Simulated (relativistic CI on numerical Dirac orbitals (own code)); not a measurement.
**At LXVII: computed level list**

These numbers are calculated, not measured: Dirac-Coulomb-Breit CI, KLI orbitals optimised for each configuration, QED by a radiative potential, unscaled Slater integrals (own radial code, finite nucleus).

CI space (outside the closed core [Ne]): 3s2.3p6.3d, 3s2.3p5.3d2, 3s.3p6.3d2, 3s2.3p6.4s, 3s2.3p6.4p, 3s2.3p6.4d, 3s2.3p5.3d.4s, 3s2.3p6.4f, 3s2.3p5.3d.4p, 3s2.3p5.3d.4d, 3s.3p6.3d.4s, 3s2.3p5.3d.4f, 3p6.3d2.4p, 3s.3p6.3d.4p, 3s2.3p6.5s, 3s.3p6.3d.4d, 3s2.3p6.5p, 3s.3p6.3d.4f, 3s2.3p6.5d, 3s2.3p6.5f, 3s2.3p6.5g, 3p6.3d3, 3p5.3d4, 3p5.3d3.4s, 3p6.3d2.4s, 3p5.3d2.4s2, 3p6.3d2.4d, 3p5.3d3.4d, 3p5.3d2.4s.4d. Double excitations out of closed p, d and f shells are left out; levels of such configurations are missing from the list, as are those of other unlisted configurations, and high levels can miss mixing partners. These lack a partner that the ground configuration has and come out too high: 3s2.3p5.3d.4p, 3s2.3p5.3d.4f.

The lowest level is 3s2.3p6.3d 2D_3/2, with 100 % of that term; Hund's rules for 3s2.3p6.3d give 2D with J = 3/2, in agreement.

| No. | Configuration | Term | J | E (eV) | % | Landé g |
| --- | --- | --- | --- | --- | --- | --- |
| 1 | 3s2.3p6.3d | 2D | 3/2 | 0.00 | 100 | 0.782 |
| 2 | 3s2.3p6.3d | 2D | 5/2 | 147.80 | 100 | 1.184 |
| 3 | 3p5.3d2(3F) | 4D° | 3/2 | 304.75 | 36 | 0.934 |
| 4 | 3p5.3d2(3F) | 4D° | 1/2 | 308.97 | 79 | 0.159 |
| 5 | 3p5.3d2(3F) | 4F° | 5/2 | 313.27 | 32 | 0.992 |
| 6 | 3p5.3d2(3F) | 2G° | 7/2 | 315.29 | 36 | 1.006 |
| 7 | 3p5.3d2(1S) | 2P° | 3/2 | 344.61 | 34 | 1.311 |
| 8 | 3p5.3d2(3F) | 4D° | 5/2 | 445.06 | 49 | 1.240 |
| 9 | 3p5.3d2(3F) | 4G° | 9/2 | 449.74 | 70 | 1.157 |
| 10 | 3p5.3d2(3F) | 4F° | 7/2 | 454.27 | 48 | 1.222 |
| 11 | 3p5.3d2(3F) | 4D° | 3/2 | 459.53 | 48 | 1.086 |
| 12 | 3p5.3d2(3P) | 4P° | 5/2 | 461.46 | 41 | 1.216 |
| 13 | 3p5.3d2(1G) | 2H° | 11/2 | 462.73 | 73 | 1.122 |
| 14 | 3p5.3d2(3F) | 2G° | 7/2 | 464.81 | 42 | 1.085 |
| 15 | 3p5.3d2(3P) | 2S° | 1/2 | 473.42 | 35 | 1.615 |
| 16 | 3p5.3d2(1G) | 2F° | 7/2 | 478.47 | 37 | 1.114 |
| 17 | 3p5.3d2(3P) | 4D° | 5/2 | 480.63 | 49 | 1.243 |
| 18 | 3p5.3d2(1G) | 2G° | 9/2 | 484.27 | 63 | 1.088 |
| 19 | 3p5.3d2(3P) | 4S° | 3/2 | 485.17 | 37 | 1.447 |
| 20 | 3p5.3d2(3F) | 2D° | 3/2 | 507.56 | 45 | 0.865 |
| 21 | 3p5.3d2(1G) | 2F° | 5/2 | 515.35 | 81 | 0.872 |
| 22 | 3p5.3d2(3P) | 2P° | 1/2 | 522.78 | 74 | 0.626 |
| 23 | 3p5.3d2(3F) | 4G° | 11/2 | 596.88 | 73 | 1.207 |
| 24 | 3p5.3d2(1D) | 2D° | 5/2 | 607.07 | 52 | 1.199 |
| 25 | 3p5.3d2(3F) | 4F° | 9/2 | 609.97 | 50 | 1.190 |
| 26 | 3p5.3d2(1D) | 2F° | 7/2 | 614.28 | 51 | 1.225 |
| 27 | 3p5.3d2(1D) | 2P° | 1/2 | 623.40 | 59 | 1.107 |
| 28 | 3p5.3d2(3F) | 2F° | 7/2 | 641.28 | 45 | 1.161 |
| 29 | 3p5.3d2(1S) | 2P° | 3/2 | 652.14 | 52 | 1.264 |
| 30 | 3p5.3d2(3F) | 2D° | 5/2 | 664.45 | 57 | 1.160 |
| 31 | 3p5.3d2(1S) | 2P° | 3/2 | 666.86 | 60 | 1.284 |
| 32 | 3p5.3d2(3F) | 4G° | 5/2 | 985.36 | 48 | 0.743 |
| 33 | 3p5.3d2(1S) | 2P° | 1/2 | 1037.73 | 53 | 0.640 |
| 34 | 3p5.3d2(3F) | 2D° | 3/2 | 1041.25 | 53 | 0.787 |
| 35 | 3p5.3d2(3F) | 4G° | 7/2 | 1124.37 | 49 | 1.002 |
| 36 | 3p5.3d2(3F) | 2D° | 5/2 | 1127.40 | 26 | 1.048 |
| 37 | 3p5.3d2(3P) | 4D° | 3/2 | 1134.76 | 40 | 1.141 |
| 38 | 3p5.3d2(3P) | 4P° | 1/2 | 1138.36 | 47 | 1.747 |
| 39 | 3p5.3d2(1G) | 2H° | 9/2 | 1141.11 | 54 | 1.003 |
| 40 | 3p5.3d2(3F) | 2D° | 5/2 | 1174.00 | 37 | 1.130 |
| 41 | 3p5.3d2(1G) | 2F° | 7/2 | 1177.64 | 54 | 1.099 |
| 42 | 3p5.3d2(3P) | 2P° | 3/2 | 1185.63 | 43 | 1.318 |
| 43 | 3s.3d2(3F) | 4F | 3/2 | 1259.97 | 75 | 0.501 |
| 44 | 3s.3d2(3F) | 4F | 5/2 | 1271.74 | 40 | 1.030 |
| 45 | 3p5.3d2(3F) | 4D° | 7/2 | 1274.38 | 38 | 1.219 |

Energies count from the lowest computed level; ° marks odd parity. Percentages are summed over parent terms; the parents shown are those of the largest component, closed shells are left out there.

The mean weight of the leading LS term, summed over parents, in these 45 levels is 53 %, and that of the leading jj configuration (from the same eigenvectors) 99 %, so jj coupling describes them better and the LS labels are nominal.

At this charge energies of transitions that change n are usually good to better than 1 %, and those within a shell (Δn = 0) to a few per cent.

LS names give the leading component of a level, which can be under half, so a name can repeat, a term be missing and a line seem to break the LS rules.

Timing: the calculation behind this took 4 s of wall time on one thread of Intel Xeon Platinum 8488C (Sapphire Rapids). The host was shared with other jobs, which can slow a run.
